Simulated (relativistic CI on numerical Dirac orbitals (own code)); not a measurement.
# Ts⁴⁶⁺: sensitivity of the levels to the model

Base calculation: Dirac-Coulomb-Breit CI, KLI orbitals optimised for each configuration, model QED (radiative potential, 1s self-energy scaled to tabulated hydrogen-like ionisation energies up to Z = 110 and extrapolated), unscaled Slater integrals.

CI space (outside the closed core [Kr] 4d10 4f14): 5s2.5p6.5d3, 5s2.5p6.5d2.5f, 5s2.5p5.5d4, 5s2.5p6.5d2.5g, 5s2.5p6.5d2.6s, 5s.5p6.5d4, 5s2.5p6.5d.5f.6s, 5s2.5p6.5d2.6p, 5s2.5p6.5d.5f.5g, 5s.5p6.5d3.5f, 5s2.5p6.5d.5f2, 5s2.5p6.5f3, 5s2.5p6.5f2.5g, 5s2.5p6.5f2.6s, 5s2.5p6.5f2.6p, 5s2.5p6.5d.5g2, 5s2.5p6.5f.5g2, 5s2.5p6.5g3, 5s2.5p6.5g2.6s, 5s2.5p6.5g2.6p, 5s2.5p6.5d.6s2, 5s2.5p6.5f.6s2, 5s2.5p6.5g.6s2, 5s2.5p6.6s2.6p, 5p6.5d5, 5p5.5d6, 5s2.5p6.5d.5g.6s, 5s2.5p6.5f.5g.6s, 5s2.5p6.5g.6s.6p. Double excitations out of closed p, d and f shells are left out; levels of such configurations are missing from the list, as are those of other unlisted configurations, and high levels can miss mixing partners. These lack a partner that the ground configuration has and come out too high: 5s.5p6.5d3.5f.

Variants: (1) only the first configuration. Shifts of the energy above 5s2.5p6.5d3 2D_3/2, in cm⁻¹, for the lowest level and the first level of each name with at least 55 % of one term (blank where a level changes its place among those of its configuration and J or its character, or is not in the variant):

| Level | Base | Δ(1) |
| --- | --- | --- |
| 5s2.5p6.5d3 2D_3/2 | 0 | 0 |
| 5s2.5p6.5d3 4F_5/2 | 402181 | -1891 |
| 5s2.5p6.5d3 4P_1/2 | 432897 | +906 |
| 5s2.5p6.5d3 4F_7/2 | 829571 | -2270 |
| 5s2.5p6.5d3 2P_1/2 | 864265 | +1405 |
| 5s2.5p6.5d3 2H_11/2 | 876326 | -2535 |
| 5s2.5p6.5d3 2F_7/2 | 896973 | +1050 |

At this charge energies of transitions that change n are usually good to better than 1 %, and those within a shell (Δn = 0) to a few per cent.

Ionisation energy from the two ground configurations alone: base 1861.19 eV.

LS names give the leading component of a level, which can be under half, so a name can repeat, a term be missing and a line seem to break the LS rules.

Cost: of two timed runs behind this, the shorter took 0.1 s of wall time and the longer 3.3 s, on one thread of Arm Neoverse V1. The hosts were shared with other jobs, which can slow a run.
